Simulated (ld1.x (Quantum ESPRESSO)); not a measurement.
## Configuration tests for Mo (Z = 42) (TM)

- Element: Mo (Z = 42)
- Generator: ld1.x (Quantum ESPRESSO) 7.5
- Type: norm-conserving Troullier–Martins (Kleinman–Bylander form)
- Functional: PBE
- Relativity: fully relativistic
- Frozen core: [Kr]
- Valence charge: 6
- Reference configuration: 4d5 5s1 5p0
- Partial waves: 5s (bound): rc 3.15 bohr; 4d (bound): rc 1.40 bohr; 4f channel at 0.25 Ry: rc 3.30 bohr; 5p (bound, empty): rc 4.20 bohr
- Local potential: the p channel
- Core correction: Bessel-smoothed model core, default radius (core density twice the valence density)

Open shells are filled in proportion to 2j + 1 (rel_dist='average').

Energies are relative to the spin-unpolarised reference configuration 4d5 5s1 5p0; without spin polarisation the order of configurations can differ from experiment. Not all tests gave a result: 1 of 7 tests not solved or not reliable. The p channel is local and has no spin–orbit splitting in the pseudo-atom.

```tsv
valence configuration	charge	ΔE all-electron (eV)	error AE − PS (meV)
4d4 5s0 5p0	+2	22.352	-194
4d3 5s0 5p0	+3	49.093	-870
4d4 5s2 5p0	0	0.198	-101
4d4 5s1 5p1	0	3.736	-118
4d6 5s0 5p0	0	0.762	-83
4d5.5 5s0.5 5p0	0	0.280	-23
```

Levels in the configuration 4d4 5s2 5p0:

```json
{"level": "4d j=3/2", "all-electron (eV)": "-5.789", "pseudo (eV)": "-5.950"}
{"level": "4d j=5/2", "all-electron (eV)": "-5.562", "pseudo (eV)": "-5.717"}
{"level": "5s j=1/2", "all-electron (eV)": "-4.878", "pseudo (eV)": "-4.835"}
```

Run time: the calculation behind this took 3.4 s of wall time on one thread (processor not recorded).
